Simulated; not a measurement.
Gas-phase electronic energies from the program, PBE0-D4/def2-TZVP geometries. CCSD(T)/CBS is the MP2 limit (def2-TZVPP, def2-QZVPP) plus CCSD(T) − MP2 in def2-TZVPP, frozen cores. This one scheme is used for every species. Functionals use def2-TZVPP. One conformer a species, not always the lowest.

`NC1=CN1` + `[SiH3]S` → `[SiH3]SC1=CN1` + NH₃  (substitution at a C–N bond)

CCSD(T)/CBS gives -2.3 kcal/mol.

**Question.** Another level gave -3.5 kcal/mol. Which?
A. MP2/def2-TZVPP
B. CCSD(T)/def2-TZVPP
C. CCSD/def2-TZVPP
D. r2SCAN-D4/def2-TZVPP

**Answer.** A. MP2/def2-TZVPP -3.5, r2SCAN-D4 1.0, CCSD/def2-TZVPP -0.7, CCSD(T)/def2-TZVPP -1.7 kcal/mol.

Largest T1 diagnostic among the species: 0.015.

The D4 term adds −2.2 kcal/mol with B3LYP and −1.2 kcal/mol with PBE0; it sums over pairs of atoms, weighted by their polarisabilities, and B3LYP, whose exchange is more repulsive, gets the larger term. In def2-TZVPP, CCSD(T) changes the Hartree–Fock value by −5.7 kcal/mol (the triples alone add −1.0 kcal/mol) and MP2 changes it by −7.4 kcal/mol.

B3LYP here is the variant with VWN-RPA as its local correlation; programs differ in this.

CCSD(T)/CBS has its own doubt, a few kJ/mol and more with outer-core shells, so smaller differences from it don't rank the levels.

Wall times of runs on species here (4 to 10 atoms): PBE0-D4/def2-TZVPP single point (4 runs), 0.46 to 3.2 s each; CCSD(T)/def2-TZVPP single point (4 runs), 1.6 to 87 s each. They ran on 2 to 4 threads of various AMD EPYC and Arm Neoverse processors (where recorded). Some hosts were shared with other jobs. The program was a development build.
